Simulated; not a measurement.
Reaction (substitution at a C–Si bond): `FC[SiH2][SiH2]F` + `[OH][SnH3]` → `FC[O][SnH3]` + `F[SiH2][SiH3]`

Gas-phase electronic energies from the program, PBE0-D4/def2-TZVP geometries. CCSD(T)/CBS is the MP2 limit (def2-TZVPP, def2-QZVPP) plus CCSD(T) − MP2 in def2-TZVPP, frozen cores. Functionals use def2-TZVPP. def2 core potentials past Kr. For Sn outer-core shells are correlated without core-valence functions, which leaves a few kJ/mol of doubt a bond. Each species was taken in one conformer, which may not be the lowest.

| level | ΔE (kcal/mol) |
| --- | --- |
| PBE-D4 | 2.7 |
| r2SCAN0-D4 | 1.8 |
| PBE-QIDH | 2.2 |
| revPBE | 3.1 |
| BLYP | 2.2 |
| r2SCANh | 1.8 |
| HF/def2-TZVPP | -0.6 |
| MP2/def2-TZVPP | 2.7 |

Q: What does CCSD(T)/CBS give? (Best estimate.)

A: the program gave: +2.9 kcal/mol. The listed levels differ from it by -0.2, -1.1, -0.7, 0.2, -0.7, -1.1, -3.5, -0.2 kcal/mol.

Largest T1 diagnostic among the species: 0.014.

At CCSD(T), def2-SVP lies −7.4 kcal/mol from the extrapolated value and def2-TZVPP −1.2 kcal/mol. In def2-TZVPP, CCSD(T) changes the Hartree–Fock value by +2.3 kcal/mol (the triples alone add +0.0 kcal/mol) and MP2 changes it by +3.2 kcal/mol.

CCSD(T)/CBS has its own doubt, a few kJ/mol and more with outer-core shells, so smaller differences from it don't rank the levels.

Wall times of runs on species here (6 to 11 atoms): PBE-D4/def2-TZVPP single point (4 runs), 0.8 to 4.4 s each on 2 to 4 threads; CCSD(T)/def2-QZVPP single point, 1.9 min on 4 threads. They ran on various Arm Neoverse and Intel Xeon processors (where recorded). Some hosts were shared with other jobs. The program was a development build.
